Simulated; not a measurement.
Reactions of CH8O2Si2, SMILES `C[Si](O)(O)[SiH3]`.

Gas-phase electronic energies from the program, PBE0-D4/def2-TZVP geometries. CCSD(T)/CBS adds triple-zeta CCSD(T) − MP2 to the extrapolated MP2 energy (def2 sets, frozen cores). This one scheme is used for every species. Triplets are unrestricted, without spin–orbit coupling. For Br, Ga outer-core shells are correlated without core-valence functions, which leaves a few kJ/mol of doubt a bond. Scalar relativity is left out up to krypton. Each species was taken in one conformer, which may not be the lowest.

```json
{"reaction": "`C[Si](O)(O)[SiH3]` + `O[SiH3]` → `O[Si](O)([SiH3])O[SiH3]` + CH₄", "HF/CBS(def2) (kJ/mol)": "-156"}
{"reaction": "`C[Si](O)(O)[SiH3]` + HBr → `C[Si](O)(O)Br` + SiH₄", "HF/CBS(def2) (kJ/mol)": "-141"}
{"reaction": "`C[Si](O)(O)[SiH3]` + H₂ → `O[SiH](O)[SiH3]` + CH₄", "HF/CBS(def2) (kJ/mol)": "-41"}
{"reaction": "`C[Si](O)(O)[SiH3]` + `N=CCF` → `FC/C=N\\[SiH3]` + `C[SiH](O)O`", "HF/CBS(def2) (kJ/mol)": "-53"}
{"reaction": "`C[Si](O)(O)[SiH3]` + `[CH3][GaH2]` → `[CH3][GaH][SiH3]` + `C[SiH](O)O`", "HF/CBS(def2) (kJ/mol)": "-31"}
{"reaction": "`C[Si](O)(O)[SiH3]` + H–F → `O[Si](O)(F)[SiH3]` + CH₄", "HF/CBS(def2) (kJ/mol)": "-189"}
{"reaction": "`C[Si](O)(O)[SiH3]` → `[CH2]` (triplet) + `O[SiH](O)[SiH3]`", "HF/CBS(def2) (kJ/mol)": "333"}
{"reaction": "`C[Si](O)(O)[SiH3]` + `COBO` → `COBO[SiH3]` + `C[SiH](O)O`", "HF/CBS(def2) (kJ/mol)": "-128"}
{"reaction": "`C[Si](O)(O)[SiH3]` → `C[SiH](O)O[SiH3]`", "HF/CBS(def2) (kJ/mol)": "-147"}
{"reaction": "`C[Si](O)(O)[SiH3]` + `C[SiH](O)O` → `C[SiH](O)O[Si](C)(O)O` + SiH₄", "HF/CBS(def2) (kJ/mol)": "-178"}
```

(1) Give the CCSD(T)/CBS values in the same order. (Estimate.)

Largest T1 diagnostic: 0.013, for `COBO[SiH3]`.

## Answers

(1) The program gave: -137, -126, -16, -34, -30, -159, 487, -98, -113, -150 kJ/mol.

Wall times of runs on species here (2 to 18 atoms): PBE0-D4/def2-TZVP relaxation (21 runs), 0.15 to 66 s each on 2 to 4 threads, plus one NVIDIA H100 GPU for 4 of the runs; PBE0-D4/def2-TZVP vibrational analysis (18 runs), 0.15 s to 3.4 min each on 2 to 4 threads, plus one NVIDIA H100 GPU for 2 of the runs. They ran on various AMD EPYC, Arm Neoverse and Intel Xeon processors (where recorded). Some hosts and some GPUs were shared, so the times are rough. The program was a development build.
